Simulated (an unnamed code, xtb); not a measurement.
## Relative energy of two isomers of C3H11BSi

We compare I, `BC[SiH2]CC`, a singlet, with II, `B[C@@H](C)[SiH2]C`, a singlet. Both are isolated molecules in the gas phase, relaxed with B3LYP-D3(BJ)/def2-SVP; each stands in its lowest conformer found.

I (Å):

```
atom    x (Å)    y (Å)    z (Å)
   C   0.1474  -0.0540  -1.1626
   C   0.6622  -0.5121   1.9116
   C  -0.1435   0.7408   2.2796
   B  -0.9533  -1.1240  -1.0814
  Si   1.4427  -0.4578   0.1906
   H  -1.9020  -0.9816  -0.3446
   H  -0.8543  -2.1645  -1.6893
   H   0.7265  -0.0579  -2.1009
   H  -0.1863   0.9696  -0.9241
   H   2.1009  -1.7624  -0.1145
   H   2.4825   0.6150   0.1371
   H   1.4757  -0.6760   2.6407
   H   0.0211  -1.4097   1.9704
   H  -0.9987   0.8831   1.5994
   H  -0.5477   0.6780   3.3029
   H   0.4760   1.6515   2.2265
```

II (Å):

```yaml
atoms:
  - { symbol: C, position_ang: [-0.4988, -1.2466, 0.4117] }
  - { symbol: C, position_ang: [-0.4718, -2.6302, 1.0848] }
  - { symbol: C, position_ang: [0.9925, 1.5578, 0.3928] }
  - { symbol: B, position_ang: [-0.4643, -1.1888, -1.1235] }
  - { symbol: Si, position_ang: [1.0739, -0.2487, 0.9161] }
  - { symbol: H, position_ang: [-0.0112, -2.1093, -1.7650] }
  - { symbol: H, position_ang: [-0.8102, -0.1925, -1.7151] }
  - { symbol: H, position_ang: [-1.2947, -0.6004, 0.8283] }
  - { symbol: H, position_ang: [-1.3997, -3.1883, 0.8803] }
  - { symbol: H, position_ang: [-0.3617, -2.5661, 2.1798] }
  - { symbol: H, position_ang: [0.3617, -3.2409, 0.7015] }
  - { symbol: H, position_ang: [1.1601, -0.3544, 2.4046] }
  - { symbol: H, position_ang: [2.2926, -0.8999, 0.3477] }
  - { symbol: H, position_ang: [1.0105, 1.6572, -0.7033] }
  - { symbol: H, position_ang: [0.0681, 2.0311, 0.7614] }
  - { symbol: H, position_ang: [1.8480, 2.1180, 0.8029] }
```

Runs give these differences E(II) − E(I): GFN2-xTB +0.35 kcal/mol; HF/STO-3G +1.46 kcal/mol (at GFN2-xTB geometries); r2SCAN-D4/def2-SVP +0.65 kcal/mol (at GFN2-xTB geometries).

Problem. Estimate E(II) − E(I) at the level CCSD(T)/def2-SVP + ΔMP2/def2-TZVPP.

Solution. Too close to call at this level: CCSD(T)/def2-SVP + ΔMP2/def2-TZVPP gives E(II) − E(I) = +0.37 kcal/mol.

How the difference moves with the method:

| level | geometry | E(II) − E(I) (kcal/mol) | departure from the last row (kcal/mol) | job, with rough time for the two |
| --- | --- | --- | --- | --- |
| GFN2-xTB | GFN2-xTB | +0.35 | −0.02 | optimisation |
| HF/STO-3G | GFN2-xTB | +1.46 | +1.09 | single point, 0.32 s |
| r2SCAN-D4/def2-SVP | GFN2-xTB | +0.65 | +0.28 | single point, 2.5 s |
| B3LYP-D3(BJ)/def2-SVP | B3LYP-D3(BJ)/def2-SVP | +0.74 | +0.37 | optimisation, 35 s |
| HF/def2-SVP | B3LYP-D3(BJ)/def2-SVP | +1.50 | +1.13 | part of the CCSD(T) run |
| MP2/def2-SVP | B3LYP-D3(BJ)/def2-SVP | +0.53 | +0.16 | part of the CCSD(T) run |
| CCSD(T)/def2-SVP | B3LYP-D3(BJ)/def2-SVP | +0.58 | +0.21 | single point |
| CCSD(T)/def2-SVP + ΔMP2/def2-TZVPP | B3LYP-D3(BJ)/def2-SVP | +0.37 |  | single point, 27 s |

As drawn, both hold the same kinds of bond in the same numbers. Structure I has 1 methyl group, II 2.

The largest departure from CCSD(T)/def2-SVP + ΔMP2/def2-TZVPP is that of HF/def2-SVP, 1.13 kcal/mol. The last row adds to CCSD(T) the change of the MP2 difference between the two basis sets, here −0.21 kcal/mol.

With thermal terms from frequencies at re-optimised GFN2-xTB minima (ideal gas, soft modes damped towards free rotors, one conformer each, 298.15 K, 1 atm): the zero-point term adds −0.31 kcal/mol; ΔH is +0.17 and ΔG +0.14 kcal/mol.

The correlated steps freeze 9 core orbitals. Mirror images aren't counted in ΔG. Run with the unnamed code, xtb 6.7.1; the last row on 2 threads of Intel(R) Xeon(R) 6975P-C (Granite Rapids) on a shared host.
